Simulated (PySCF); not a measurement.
## Telling isomers of C$_{5}$H$_{10}$N$_{2}$O apart by NMR

[PySCF: coordinates at the GFN2-xTB level; NMR shieldings at PBE0/pcSseg-1/GIAO; non-relativistic Hamiltonian; fast rotation and ring inversion assumed for equivalent nuclei; in vacuum; one computed conformer]

Chemical shifts δ = σref − σ; 1H, 13C vs TMS, all at this level. Where no couplings were computed, multiplicities follow the n + 1 count of equivalent neighbours, and m marks all less simple cases (inequivalent or close neighbours, rings, F or P nearby). Shifts are as computed. Against solution values, carbons near 30 ppm lie about +3 ppm off and those near 130 ppm about +5 ppm. Of 1211 compounds with measured shifts, 218 miss one by over three times the rms of a fit or turn the order of signals round; such compounds aren't used in these exercises.

(1) Tabulate the signals of `CN1CCN(C)C1=O`, `CO[C@H]1C=NN(C)C1` and their relative energies.

(2) What is the quickest way to tell CN1CCN(C)C1=O from CO[C@H]1C=NN(C)C1?

Results:

(1) 
```json
{"SMILES": "CN1CCN(C)C1=O", "carbon types": "1×C 2×CH2 2×CH3", "δC": "161.6, 47.4, 32.4", "δH": "3.26 (s, 4H), 2.89 (s, 6H)", "E rel. (kcal/mol)": "0.0"}
{"SMILES": "CO[C@H]1C=NN(C)C1", "carbon types": "2×CH 1×CH2 2×CH3", "δC": "136.0, 91.0, 60.8, 59.1, 42.9", "δH": "6.24 (d, 1H), 4.76 (m, 1H), 3.63 (m, 1H), 3.45 (s, 3H), 3.03 (s, 3H), 2.63 (m, 1H)", "E rel. (kcal/mol)": "60.3"}
```

Energies are electronic energies at PBE0/pcSseg-1 on these geometries, without zero-point or thermal terms, each for the one conformer computed, which needn't be the lowest.

(2) Count the carbon signals: 3 against 5. The first has a urea carbonyl carbon (C) at 161.6 ppm, the second a C=N carbon (CH) at 136.0 ppm. In the proton spectra the most deshielded non-exchanging signals are 3.26 (s, 4H) and 6.24 (d, 1H).

Of two timed runs behind this (PBE0/pcSseg-1 NMR shielding; inputs of 18 atoms), the shorter took 21 s of wall time and the longer 84 s, on one thread of Arm Neoverse V2 (where recorded). Some hosts were shared, so the times are rough.
